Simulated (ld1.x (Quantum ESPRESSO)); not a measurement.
**How hard is this Cm (Z = 96) RRKJ potential?**

* Element: curium
* Generator: ld1.x (Quantum ESPRESSO) 7.5
* Type: norm-conserving RRKJ (Kleinman–Bylander form)
* Functional: PBE
* Relativity: scalar-relativistic
* Frozen core: [Xe] 4f14 5d10
* Valence charge: 18
* Reference configuration: 5f7 6s2 6p6 6d1 7s2 7p0
* Partial waves: 6p (bound): rc 2.90 bohr; 6d (bound): rc 3.35 bohr; 5f (bound): rc 1.30 bohr; 6s (bound): rc 1.30 bohr
* Local potential: the s channel
* Core correction: none
* rho0: 0.001

Occupied shells without a wave of their own: 7s. They enter only through the test configuration that unscreens the potential.

The pseudo-atom Hamiltonian at the reference potential is diagonalised in spherical Bessel functions j_l(qr) that vanish at 20 bohr, with q² up to the cutoff. All-electron valence levels (Ry): 6p -1.9073, 7p -0.0818, 6d -0.1475, 5f -0.4998, 6s -4.1198, 7s -0.3327.

Q: How do the lowest levels (Ry) of each channel move with the cutoff, and are there ghosts?

A:

```json
{"cutoff (Ry)": "8", "p #1": "-1.8660", "p #2": "-0.0796", "p #3": "0.0502", "d #1": "-0.1394", "d #2": "0.0515", "f #1": "0.0956", "s #1": "-3.2735", "s #2": "-0.2392", "s #3": "0.0100", "Σ f·Δε (mRy)": "6314.9"}
{"cutoff (Ry)": "12", "p #1": "-1.9056", "p #2": "-0.0846", "p #3": "0.0484", "d #1": "-0.1473", "d #2": "0.0508", "f #1": "0.0956", "s #1": "-3.6562", "s #2": "-0.2754", "s #3": "0.0045", "Σ f·Δε (mRy)": "5231.0"}
{"cutoff (Ry)": "18", "p #1": "-1.9073", "p #2": "-0.0849", "p #3": "0.0483", "d #1": "-0.1475", "d #2": "0.0508", "f #1": "0.0956", "s #1": "-3.9869", "s #2": "-0.3173", "s #3": "-0.0014", "Σ f·Δε (mRy)": "4475.8"}
{"cutoff (Ry)": "30", "p #1": "-1.9073", "p #2": "-0.0851", "p #3": "0.0482", "d #1": "-0.1475", "d #2": "0.0508", "f #1": "0.0955", "s #1": "-4.0616", "s #2": "-0.3323", "s #3": "-0.0035", "Σ f·Δε (mRy)": "4295.9"}
{"cutoff (Ry)": "40", "p #1": "-1.9073", "p #2": "-0.0853", "p #3": "0.0481", "d #1": "-0.1475", "d #2": "0.0508", "f #1": "0.0954", "s #1": "-4.0785", "s #2": "-0.3333", "s #3": "-0.0036", "Σ f·Δε (mRy)": "4259.4"}
{"cutoff (Ry)": "50", "p #1": "-1.9073", "p #2": "-0.0853", "p #3": "0.0481", "d #1": "-0.1475", "d #2": "0.0508", "f #1": "0.0949", "s #1": "-4.1048", "s #2": "-0.3360", "s #3": "-0.0040", "Σ f·Δε (mRy)": "4197.7"}
{"cutoff (Ry)": "60", "p #1": "-1.9073", "p #2": "-0.0853", "p #3": "0.0481", "d #1": "-0.1475", "d #2": "0.0508", "f #1": "-0.0441", "s #1": "-4.1150", "s #2": "-0.3375", "s #3": "-0.0042", "Σ f·Δε (mRy)": "3201.5"}
{"cutoff (Ry)": "80", "p #1": "-1.9073", "p #2": "-0.0853", "p #3": "0.0481", "d #1": "-0.1475", "d #2": "0.0508", "f #1": "-0.4189", "s #1": "-4.1170", "s #2": "-0.3380", "s #3": "-0.0042", "Σ f·Δε (mRy)": "572.7"}
{"cutoff (Ry)": "110", "p #1": "-1.9073", "p #2": "-0.0853", "p #3": "0.0481", "d #1": "-0.1475", "d #2": "0.0508", "f #1": "-0.4986", "s #1": "-4.1192", "s #2": "-0.3381", "s #3": "-0.0042", "Σ f·Δε (mRy)": "10.1"}
{"cutoff (Ry)": "140", "p #1": "-1.9073", "p #2": "-0.0853", "p #3": "0.0481", "d #1": "-0.1475", "d #2": "0.0508", "f #1": "-0.4998", "s #1": "-4.1197", "s #2": "-0.3382", "s #3": "-0.0043", "Σ f·Δε (mRy)": "0.9"}
{"cutoff (Ry)": "180", "p #1": "-1.9073", "p #2": "-0.0853", "p #3": "0.0481", "d #1": "-0.1475", "d #2": "0.0508", "f #1": "-0.4999", "s #1": "-4.1198", "s #2": "-0.3382", "s #3": "-0.0043", "Σ f·Δε (mRy)": "0.2"}
{"cutoff (Ry)": "400", "p #1": "-1.9073", "p #2": "-0.0853", "p #3": "0.0481", "d #1": "-0.1475", "d #2": "0.0508", "f #1": "-0.4999", "s #1": "-4.1198", "s #2": "-0.3382", "s #3": "-0.0043", "Σ f·Δε (mRy)": "0.0"}
```

Result: no extra level below or beside the all-electron valence levels (p, d, f, s tested); 10 mRy is reached at 120 Ry and 1 mRy at 140 Ry.

Its largest configuration-test error is -340 meV.

Run time: the calculation behind this needed 2.8 s of wall time on one thread (processor not recorded).
